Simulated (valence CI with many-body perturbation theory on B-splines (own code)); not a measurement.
**Md LXXXVIII: electric-dipole lines**

Method: configuration interaction combined with many-body perturbation theory (CI+MBPT): four valence electrons over a frozen Dirac-Fock core [Ne], a basis of 11 s, 11 p, 9 d, 7 f, 5 g, 2 h, 1 i functions for each j, with the one-electron correlation potential Σ1, the two-electron term Σ2, the three-electron term Σ3, Breit, model QED; selected CI, second order for the rest (own B-spline code, finite nucleus).

The last digits are not significant, and no measured levels were compared; by estimate large intervals hold to a few tenths of a per cent, small ones and those within an open d or f shell to about a per cent.

Lines 201 to 250 of 275 in falling wavelength, among levels below 4531.4 eV, chosen from the strongest by gf and those to the six lowest levels. Wavelengths and rates use the calculated energies. Electric multipoles are in the length gauge, E1 and E2 with the static RPA response of the core. Weak lines are less certain than strong ones. Lines between different terms over intervals too small for the method are left out, as are lines whose strength nearly cancels. The highest levels of a list are the least certain.

Levels are named by their leading jj configuration (3d3/2^4 stands for four electrons in 3d with j = 3/2), which in mixed levels can hold well under half, so a name can repeat and another be missing. Letters in brackets count levels of one name in rising energy.

```tsv
λ vac (nm)	Upper	Lower	A (s⁻¹)	S (a.u.)
0.5948	(3s^2 3p3/2 3d3/2) J=2	(3s^2 3p1/2 3p3/2) J=1	2.68e+13	1.39e-02
0.5946	(3s^2 3p1/2 3d3/2) J=1	(3s^2 3p1/2^2) J=0	9.83e+13	3.06e-02
0.5943	(3s^2 3d3/2 3d5/2) J=1	(3s^2 3p1/2 3d5/2) J=2	8.06e+13	2.51e-02
0.5943	(3s 3p1/2 3d3/2^2) J=1 [b]	(3s 3p1/2^2 3d3/2) J=1	6.15e+13	1.91e-02
0.5928	(3s 3p1/2 3d3/2^2) J=2 [b]	(3s 3p1/2^2 3d3/2) J=1	1.76e+13	9.05e-03
0.5905	(3s 3p1/2 3p3/2 3d3/2) J=2 [d]	(3s 3p1/2^2 3p3/2) J=2	2.43e+13	1.23e-02
0.5885	(3s 3p1/2 3p3/2 3d3/2) J=1 [d]	(3s 3p1/2^2 3p3/2) J=2	6.32e+11	1.91e-04
0.5850	(3s^2 3d3/2^2) J=2	(3s^2 3p1/2 3d3/2) J=2	3.76e+13	1.86e-02
0.5831	(3s^2 3d3/2^2) J=2	(3s 3p1/2^2 3p3/2) J=1	9.18e+09	4.49e-06
0.5745	(3s^2 3d3/2^2) J=2	(3s 3p1/2^2 3p3/2) J=2	1.22e+12	5.72e-04
0.5731	(3s^2 3d3/2^2) J=0 [b]	(3s 3p1/2^2 3p3/2) J=1	8.53e+11	7.93e-05
0.5367	(3s 3p1/2 3p3/2 3d5/2) J=2 [a]	(3s^2 3p1/2 3d3/2) J=2	7.40e+09	2.82e-06
0.5351	(3s 3p1/2 3p3/2 3d5/2) J=2 [a]	(3s 3p1/2^2 3p3/2) J=1	7.06e+10	2.67e-05
0.5336	(3s 3p1/2 3p3/2 3d5/2) J=3 [a]	(3s^2 3p1/2 3d3/2) J=2	4.14e+09	2.17e-06
0.5301	(3s 3p1/2 3p3/2 3d5/2) J=3 [b]	(3s^2 3p1/2 3d3/2) J=2	1.52e+09	7.83e-07
0.5291	(3s 3p1/2 3p3/2 3d5/2) J=1 [a]	(3s^2 3p1/2 3d3/2) J=2	9.40e+10	2.06e-05
0.5279	(3s 3p1/2 3p3/2 3d5/2) J=2 [a]	(3s 3p1/2^2 3p3/2) J=2	3.75e+11	1.36e-04
0.5276	(3s 3p1/2 3p3/2 3d5/2) J=1 [a]	(3s 3p1/2^2 3p3/2) J=1	4.71e+11	1.02e-04
0.5273	(3s 3p1/2 3p3/2 3d5/2) J=2 [b]	(3s^2 3p1/2 3d3/2) J=2	4.31e+11	1.56e-04
0.5257	(3s 3p1/2 3p3/2 3d5/2) J=2 [b]	(3s 3p1/2^2 3p3/2) J=1	2.53e+11	9.09e-05
0.5255	(3s 3p1/2 3p3/2 3d5/2) J=3 [c]	(3s^2 3p1/2 3d3/2) J=2	2.43e+10	1.22e-05
0.5249	(3s 3p1/2 3p3/2 3d5/2) J=3 [a]	(3s 3p1/2^2 3p3/2) J=2	1.70e+11	8.49e-05
0.5239	(3s 3p1/2 3p3/2 3d5/2) J=1 [b]	(3s^2 3p1/2 3d3/2) J=2	1.91e+09	4.06e-07
0.5228	(3s^2 3p3/2 3d5/2) J=2	(3s^2 3p1/2 3p3/2) J=2	1.74e+11	6.13e-05
0.5224	(3s 3p1/2 3p3/2 3d5/2) J=1 [b]	(3s 3p1/2^2 3p3/2) J=1	1.03e+11	2.18e-05
0.5215	(3s 3p1/2 3p3/2 3d5/2) J=3 [b]	(3s 3p1/2^2 3p3/2) J=2	5.32e+09	2.61e-06
0.5205	(3s 3p1/2 3p3/2 3d5/2) J=1 [a]	(3s 3p1/2^2 3p3/2) J=2	9.10e+09	1.90e-06
0.5201	(3s^2 3p3/2 3d5/2) J=2	(3s^2 3p1/2 3p3/2) J=1	3.59e+09	1.25e-06
0.5200	(3s 3p1/2 3p3/2 3d5/2) J=2 [c]	(3s^2 3p1/2 3d3/2) J=2	1.60e+10	5.54e-06
0.5196	(3s 3p1/2 3p3/2 3d5/2) J=3 [d]	(3s^2 3p1/2 3d3/2) J=2	2.20e+07	1.07e-08
0.5195	(3s 3p1/2 3p3/2 3d5/2) J=1 [c]	(3s^2 3p1/2 3d3/2) J=2	2.25e+10	4.68e-06
0.5187	(3s 3p1/2 3p3/2 3d5/2) J=2 [b]	(3s 3p1/2^2 3p3/2) J=2	4.22e+11	1.45e-04
0.5186	(3s 3p1/2 3p3/2 3d5/2) J=2 [c]	(3s 3p1/2^2 3p3/2) J=1	1.53e+11	5.25e-05
0.5181	(3s 3p1/2 3p3/2 3d5/2) J=1 [c]	(3s 3p1/2^2 3p3/2) J=1	3.62e+10	7.45e-06
0.5173	(3s 3p1/2 3p3/2 3d5/2) J=0	(3s 3p1/2^2 3p3/2) J=1	1.71e+12	1.17e-04
0.5170	(3s 3p1/2 3p3/2 3d5/2) J=3 [c]	(3s 3p1/2^2 3p3/2) J=2	6.04e+11	2.89e-04
0.5167	(3s^2 3p3/2 3d5/2) J=3	(3s^2 3p1/2 3p3/2) J=2	3.99e+09	1.90e-06
0.5159	(3s 3p1/2 3p3/2 3d5/2) J=2 [d]	(3s^2 3p1/2 3d3/2) J=2	7.79e+09	2.64e-06
0.5155	(3s 3p1/2 3p3/2 3d5/2) J=1 [b]	(3s 3p1/2^2 3p3/2) J=2	2.70e+11	5.47e-05
0.5145	(3s 3p1/2 3p3/2 3d5/2) J=2 [d]	(3s 3p1/2^2 3p3/2) J=1	1.40e+11	4.70e-05
0.5130	(3s^2 3p3/2 3d5/2) J=1	(3s^2 3p1/2 3p3/2) J=2	2.61e+11	5.22e-05
0.5117	(3s 3p1/2 3p3/2 3d5/2) J=2 [c]	(3s 3p1/2^2 3p3/2) J=2	5.42e+10	1.79e-05
0.5113	(3s 3p1/2 3p3/2 3d5/2) J=3 [d]	(3s 3p1/2^2 3p3/2) J=2	6.80e+09	3.14e-06
0.5113	(3s 3p1/2 3p3/2 3d5/2) J=1 [c]	(3s 3p1/2^2 3p3/2) J=2	1.33e+10	2.64e-06
0.5104	(3s^2 3p3/2 3d5/2) J=1	(3s^2 3p1/2 3p3/2) J=1	1.50e+10	2.94e-06
0.5078	(3s 3p1/2 3p3/2 3d5/2) J=2 [d]	(3s 3p1/2^2 3p3/2) J=2	2.49e+11	8.05e-05
0.5060	(3s^2 3d3/2 3d5/2) J=2	(3s^2 3p1/2 3d3/2) J=2	4.19e+10	1.34e-05
0.5047	(3s^2 3d3/2 3d5/2) J=1	(3s^2 3p1/2 3d3/2) J=2	8.16e+09	1.55e-06
0.5046	(3s^2 3d3/2 3d5/2) J=2	(3s 3p1/2^2 3p3/2) J=1	2.29e+10	7.26e-06
0.5033	(3s^2 3d3/2 3d5/2) J=1	(3s 3p1/2^2 3p3/2) J=1	4.14e+09	7.81e-07
```

Time and hardware: the calculation behind this took 3.5 min of wall time on one thread of Arm Neoverse V1. The host was shared with other jobs.
